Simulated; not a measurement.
Species: Rf+. Configuration: [Rn] 5f14 6d2 7s1 (not the ground configuration). Method: Dirac Kohn-Sham, PBE, spin-unpolarised, spherical densities, point nucleus; open shells are shared between the two j in proportion to 2j + 1; computed with a radial shooting solver on a logarithmic mesh with Libxc functionals.

X-ray form factor f0, the Fourier transform of the density (f0(0) = 103):

sin(theta)/lambda (1/angstrom)  f0 (electrons)
0.05                                   101.758
0.1                                     98.499
0.15                                    94.130
0.2                                     89.330
0.25                                    84.449
0.3                                     79.669
0.4                                     70.853
0.5                                     63.356
0.6                                     57.159
0.8                                     47.761
1                                       41.011
1.25                                    34.720
1.5                                     29.719
2                                       21.921

Cost: the calculation behind this needed 0.26 s of wall time on one thread (processor not recorded).
